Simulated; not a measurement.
Reactions of CH6SiTe, SMILES `C[SiH2][TeH]`.

Calculated with an electronic-structure code (gas phase, PBE0-D4/def2-TZVP geometries, no zero-point term in ΔE). CBS: MP2 limit from def2 TZ/QZ plus the TZ coupled-cluster correction, frozen cores. This one scheme is used for every species. Triplets are unrestricted, without spin–orbit coupling. Elements past krypton have def2 core potentials. For Br, Te outer-core shells are correlated without core-valence functions, which leaves a few kJ/mol of doubt a bond. Scalar relativity is left out up to krypton. Each species was taken in one conformer, which may not be the lowest.

```tsv
reaction	MP2/CBS(def2) (kJ/mol)
`C[SiH2][TeH]` + PH₃ → `P[TeH]` + `C[SiH3]`	34
`C[SiH2][TeH]` + NH₃ → `N[SiH2][TeH]` + CH₄	-55
`C[SiH2][TeH]` + H₂ → H₂Te + `C[SiH3]`	60
`C[SiH2][TeH]` + `CBS` → `CBS[SiH2]C` + H₂Te	10
`C[SiH2][TeH]` + H₂O → `O[SiH2][TeH]` + CH₄	-92
`C[SiH2][TeH]` + `BSC` → `CSB[TeH]` + `C[SiH3]`	4
`C[SiH2][TeH]` → `[CH2]` (triplet) + `[SiH3][TeH]`	498
`C[SiH2][TeH]` + `COCO` → `COCOC` + `[SiH3][TeH]`	97
`C[SiH2][TeH]` + `FCBr` → `C[SiH2]C(F)Br` + H₂Te	83
`C[SiH2][TeH]` + H–F → `C[SiH2]F` + H₂Te	-61
```

Problem. Give the CCSD(T)/CBS values in the same order. (An estimate is asked.)

Solution. The program gave: 33, -53, 47, 8, -91, 5, 482, 90, 75, -70 kJ/mol.

Largest T1 diagnostic: 0.014, for `BSC`.

Wall times of runs on species here (2 to 14 atoms): PBE0-D4/def2-TZVP relaxation (23 runs), 0.15 to 77 s each on 2 to 4 threads, plus one NVIDIA H100 GPU for one of the runs; PBE0-D4/def2-TZVP vibrational analysis (21 runs), 0.15 s to 4.5 min each on 2 to 4 threads. They ran on various AMD EPYC, Arm Neoverse and Intel Xeon processors (where recorded). Some hosts and some GPUs were shared, and the program was a development build.
